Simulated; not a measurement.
Task: Charge is removed step by step from the 4s1/2 level of the neodymium ion Nd30+, starting from [Ar] 3d10 4s2. Code: a radial shooting solver on a logarithmic mesh with Libxc functionals. Model: Dirac Kohn-Sham, LDA (Slater exchange, Perdew-Wang correlation), spin-unpolarised, spherical densities, point nucleus. At the starting occupation the eigenvalue is -1180.3 eV. Estimate the energy to remove one whole electron from this level, the eigenvalue at the end, and how far E(n) bends from a straight line.

Result: Delta-SCF 1201.2 eV; final eigenvalue -1222.0 eV; the deviation from the straight line is -5.212 eV at 0.5 electron removed, the largest on the grid computed. Slater's transition state (half an electron removed) gives 1201.2 eV. Integrating minus the eigenvalue over the occupation (Janak's theorem) gives 1201.2 eV. The mean slope of the eigenvalue, de/dn, is 41.7 eV per electron. Ionisation energy of Nd30+ in the NIST Atomic Spectra Database: 1191 eV (theoretical).

Beside tabulated values, note that spin-unpolarised runs miss the spin-polarisation part of the exchange energy of open shells.

Timing: 5 timed runs behind this took 0.09 to 0.1 s of wall time each (median 0.09 s), on one thread (processor not recorded).
